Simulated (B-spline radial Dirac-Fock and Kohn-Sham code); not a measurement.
Model: Dirac-Fock ΔSCF + Breit + QED. Program: a radial finite-basis atomic code. Free neutral atoms.

Problem. Order these X-ray lines by photon energy, lowest first.
A. Po Kβ1
B. Bk Kβ3
C. U Kβ2'
D. Es Kα2
E. Bk Kβ1
F. Cm Kα2

Solution. A (89796.0 eV), F (104577.4 eV), D (112528.3 eV), C (114540.7 eV), B (125402.0 eV), E (126564.5 eV).

Values without a named source are computed, but for edge energies of neutral atoms, which are taken from tables.
